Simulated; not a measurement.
Breaking the Zn1–H2 bond in HIZn (SMILES [ZnH][I]) (multiplicity 1 held, fragments rigid). Energies count from the point at 1.531 Å.
Geometry at that point (charge 0, multiplicity 1):
```xyz
3

Zn     0.00000     0.00000    -1.52518
H      0.00000     0.00000    -3.05595
I      0.00000     0.00000     0.92097
```

R- and RO- levels are restricted; in cc, def2 and unpolarised 6-31G sets they are followed outwards from rest. U- levels take the lowest unrestricted solution at each point, which mixes spins at long bonds. Active spaces are followed from a long bond inwards. Curves can end on different states.

Frozen-core correlation. Filled d and f shells under p-block atoms count as core.

Programs: an electronic-structure code (Gaussian basis) for Hartree–Fock, density functionals and correlated methods. Each number belongs to the level named beside it. In def2 rows elements past Kr take small-core potentials, without spin–orbit coupling.

```tsv
level	energy at R = 4.898 Å (kcal/mol)
U-MP2/def2-SVP	72.69
R-SCS-MP2/def2-SVP	___
U-SCS-MP2/def2-SVP	74.47
R-CCSD/def2-SVP	81.62
U-CCSD/def2-SVP	74.83
R-CCSD(T)/def2-SVP	67.08
R-CCSDT/def2-SVP	75.47
FIC-MRCISD on CASSCF(2,2)/def2-SVP	74.48
FIC-MRCISD+Q on CASSCF(2,2)/def2-SVP	75.49
```

Problem. Some entries are withheld; supply them.

Solution. 
- R-SCS-MP2/def2-SVP, energy at R = 4.898 Å (kcal/mol): 98.76

At this distance R-SCS-MP2 (98.76) and R-CCSD (81.62) end too high and R-CCSD(T) (67.08) too low, against 74.83 kcal/mol from U-CCSD and 75.49 from FIC-MRCISD+Q: this is a failure of these methods on a closed-shell reference, which describes a broken bond badly, and not the bond's true energy.

Doubts at one or more of the structures used: a spin-contaminated determinant (U-MP2/def2-SVP, U-SCS-MP2/def2-SVP, U-CCSD/def2-SVP); a restricted determinant that unrestricted orbitals would lower (R-SCS-MP2/def2-SVP, R-CCSD/def2-SVP, R-CCSD(T)/def2-SVP, R-CCSDT/def2-SVP); other coupled-cluster roots lie near (R-CCSD/def2-SVP, R-CCSD(T)/def2-SVP, R-CCSDT/def2-SVP); T1 above 0.05 (R-CCSD/def2-SVP, R-CCSD(T)/def2-SVP, R-CCSDT/def2-SVP).

The program is a first-principles code.
